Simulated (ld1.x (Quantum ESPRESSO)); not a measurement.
**Te (Z = 52): RRKJ pseudisation with PBE, scalar-relativistic reference atom.**

ld1.x (Quantum ESPRESSO) 7.5 input, shortened:

```
&input
   title='Te', zed=52., rel=1, dft='PBE', iswitch=3,
   config='[Kr] 4d10 5s1 5p5'
 /
 &inputp
   pseudotype=2, tm=.false., rho0=0.005, lloc=-1, rcloc=0.70,
   nlcc=.false.
 /
3
4S  1  0   2.00   0.00  1.40  1.40  0.0
4P  2  1   6.00   0.00  0.90  0.90  0.0
4D  3  2  10.00   0.00  0.90  0.90  0.0
 &test
   configts(1)='4s2 4p6 4d10 5s1 5p5'
 /
```

Occupied shells without a wave of their own: 5p, 5s. They enter only through the test configuration that unscreens the potential.

All-electron outer shells of the reference configuration (PBE, scalar-relativistic, ld1.x):

| shell | level (eV) | outermost node (bohr) | outermost maximum (bohr) |
| --- | --- | --- | --- |
| 3p | -805.34 | 0.13 | 0.29 |
| 3d | -561.48 | – | 0.24 |
| 4s | -165.80 | 0.38 | 0.70 |
| 4p | -115.81 | 0.38 | 0.74 |
| 4d | -43.00 | 0.36 | 0.81 |
| 5s | -15.86 | 0.91 | 1.77 |
| 5p | -6.50 | 1.00 | 2.14 |

(1) Does this generation succeed?

Results:

(1) No. ld1.x (Quantum ESPRESSO) 7.5 stopped with "run_pseudo: Errors in PS-KS equation": the pseudo-atom solver did not find the valence states with the expected number of nodes, which is the usual sign of a ghost state. Before that it printed "Warning: n=2, l=0 expected 1 nodes, found 2".

Cost: the run behind this lasted 1.1 s of wall time on one thread (processor not recorded).
